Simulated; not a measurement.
Gd4+, configuration [Xe] 4f6.

Method: non-relativistic Kohn-Sham, PBE, spin-polarised, spherical densities, point nucleus; open shells are filled with parallel spins first (spin-orbit coupling, left out, can overturn this in heavy ions); relativity is left out, which matters for an element this heavy; computed with a radial shooting solver on a logarithmic mesh with Libxc functionals.

Energy parts (eV):
total: -294436.23
kinetic: 294351.05
electron-nucleus: -695800.03
Hartree: 113478.83
exchange-correlation: -6466.08

Orbitals (lengths in bohr, moments of r in powers of bohr; r(90%) holds 90 % of the orbital's charge):
| orbital | occ. | eigenvalue (eV) | <r^2> | r(90%) |
|---|---|---|---|---|
| 1s down | 1 | -47125.41 | 0.0007510 | 0.0421 |
| 1s up | 1 | -47125.41 | 0.0007510 | 0.0421 |
| 2s up | 1 | -7545.085 | 0.01194 | 0.155 |
| 2s down | 1 | -7545.001 | 0.01194 | 0.155 |
| 2p up | 3 | -7180.469 | 0.008885 | 0.138 |
| 2p down | 3 | -7180.422 | 0.008884 | 0.138 |
| 3s up | 1 | -1704.005 | 0.07742 | 0.381 |
| 3s down | 1 | -1700.922 | 0.07727 | 0.380 |
| 3p up | 3 | -1541.691 | 0.07250 | 0.374 |
| 3p down | 3 | -1538.884 | 0.07234 | 0.373 |
| 3d up | 5 | -1239.153 | 0.05798 | 0.346 |
| 3d down | 5 | -1237.131 | 0.05780 | 0.345 |
| 4s up | 1 | -376.3764 | 0.3868 | 0.840 |
| 4s down | 1 | -370.6391 | 0.3873 | 0.840 |
| 4p up | 3 | -312.8203 | 0.4075 | 0.869 |
| 4p down | 3 | -307.1078 | 0.4083 | 0.870 |
| 4d up | 5 | -199.4750 | 0.4616 | 0.945 |
| 4d down | 5 | -193.8208 | 0.4641 | 0.948 |
| 5s up | 1 | -85.2046 | 2.074 | 1.94 |
| 5s down | 1 | -82.9838 | 2.133 | 1.97 |
| 5p up | 3 | -66.6904 | 2.500 | 2.15 |
| 5p down | 3 | -64.9279 | 2.582 | 2.18 |
| 4f up | 6 | -60.5620 | 0.7292 | 1.27 |
| 4f down | 0 | -55.3244 | 0.7770 | 1.31 |
| 5d up | 0 | -38.5968 | 4.143 | 2.82 |
| 5d down | 0 | -37.6907 | 4.313 | 2.88 |
| 6s up | 0 | -30.6538 | 9.662 | 4.13 |
| 6s down | 0 | -30.2598 | 9.889 | 4.18 |

The highest occupied level is 4f up at -60.562 eV. The density falls to 0.001 e/bohr^3 at r = 3.13 bohr. The spin density at the nucleus is 0.157 e/bohr^3 (1s 0.003, 2s -0.367, 3s -4.765, 4s 1.334, 5s 3.952). Spin moment in Bohr magnetons: 6. Summed over all electrons, <r^2> = 32.92 bohr^2, which gives a Langevin (diamagnetic) susceptibility term of -26.1 x 10^-6 cm^3/mol.

The run behind this took 0.3 s of wall time on one thread (processor not recorded).
